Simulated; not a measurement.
Program: an electronic-structure code.

Input file:

```yaml
crystal:
  periodic: [false, false, false]
  atoms:
    - { symbol: Ag, position_ang: [0.151429, -0.19329, -2.35197] }
    - { symbol: Ge, position_ang: [-0.035748, 0.117231, 0.569559] }
    - { symbol: H, position_ang: [-1.385254, -0.263995, 1.163029] }
    - { symbol: H, position_ang: [0.037168, -0.926, -0.712219] }
    - { symbol: H, position_ang: [1.225555, -0.278114, 1.325442] }
    - { symbol: H, position_ang: [0.006851, 1.544168, 0.006059] }
total_charge: 1
basis:
  gaussian: { orbitals: def2-SVP }
hamiltonian:
  xc: pbe0
  dispersion: d4
md:
  timestep: 50.0
  n_steps: 25
  ensemble: nvt_nose_hoover
  temperature: 300.0
  initial_velocities: maxwell_boltzmann
  seed: 852265
  nose_hoover: { tau: 20.0, chain_length: 5 }
scf:
  lower_state_search: "off"
```

Run as:

```bash
$ dft run input.yaml --threads 1 --pin off --max-ram 2048MiB --backend cpu --events-out ev --progress --plain --runs-dir out
```

Task: What happens when this is run, and what is wrong with the input?

Result: The time step is many times too long. The program accepted the input, but its numbers aren't properties of this system. The calculation hadn't finished when its time ran out.

```
md step     0: t =     0.00 fs  T =   300.0 K  F+E_penalty+E_count = -60560.23534023 eV  E_kin = 0.155112 eV  conserved = -60560.08022823 eV  (13 SCF iters)
[... lines left out ...]
Error: SIGTERM received: run cancelled behind 206 evaluations of the mean field
```

Timing: the PBE0-D4/def2-SVP dynamics run behind this (6 atoms in its input) was stopped at its time limit after 90 s of wall time on one thread of Intel Xeon at 2.7 GHz, with a peak memory of 0.2 GiB. The host was shared, so the time is rough. The program was a development build.
